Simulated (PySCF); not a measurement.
Two species compared at the same levels of theory.

First species: C5H5F3O.
SMILES: `C=CC(=C)OC(F)(F)F`

Second species: C6H7F3.
SMILES: `F[C@@H]1[C@H](F)C=CC[C@@H]1F`

Levels: B3LYP/def2-SVPD for HOMO energy, LUMO energy, HOMO–LUMO gap and static isotropic polarisability; TDDFT B3LYP/def2-SVPD for lowest singlet excitation; TDA B3LYP/def2-SVPD for lowest triplet excitation (Tamm–Dancoff). Geometries: GFN2-xTB. Each structure is a single optimised conformer of the isolated species, non-relativistic unless stated; the electronic structure was computed with PySCF and density fitting.

The conformers computed, where there is a choice (atom-mapped SMILES and torsion angles):
- `[CH2:1]=[CH:2][C:3](=[CH2:4])[O:5][C:6]([F:7])([F:8])[F:9]`: C1–C2–C3–C4 180°, C2–C3–O5–C6 180°, C3–O5–C6–F7 180°

The conformers of `F[C@@H]1[C@H](F)C=CC[C@@H]1F` aren't listed.

| property | column X | column Y |
| --- | --- | --- |
| HOMO energy | -7.70 eV | -7.14 eV |
| LUMO energy | -0.62 eV | -1.56 eV |
| HOMO–LUMO gap | 7.08 eV | 5.58 eV |
| lowest singlet excitation | 6.73 eV | 5.77 eV |
| lowest triplet excitation (Tamm–Dancoff) | 4.43 eV | 3.30 eV |
| static isotropic polarisability | 69.7 au | 71.0 au |

(1) Which column belongs to which species?

(2) How does each property change from the first species to the second?

## Answers

(1) Column X is the second species and column Y the first. The first has 14 atoms and 70 electrons, the second 16 and 70.

(2) HOMO energy -0.56 eV; LUMO energy +0.94 eV; HOMO–LUMO gap +1.50 eV; lowest singlet excitation +0.96 eV; lowest triplet excitation (Tamm–Dancoff) +1.13 eV; static isotropic polarisability -1.3 au.

On the first: The principal polarisabilities are 48.3, 69.2 and 95.4 au; their mean is the isotropic value. S1 lies 0.19 eV above the HOMO–LUMO gap; its leading configuration is HOMO→LUMO, weight 0.96.

On the second: S1 lies 0.35 eV below the HOMO–LUMO gap; its leading configuration is HOMO→LUMO, weight 0.70. The 8 singlets span 6.73 to 8.33 eV, and their oscillator strengths add up to 0.33.

Run times: of two timed runs behind this (TDDFT B3LYP/def2-SVPD; inputs of 14 to 16 atoms), the shorter took 45 s of wall time and the longer 99 s, on one thread (processor not recorded).
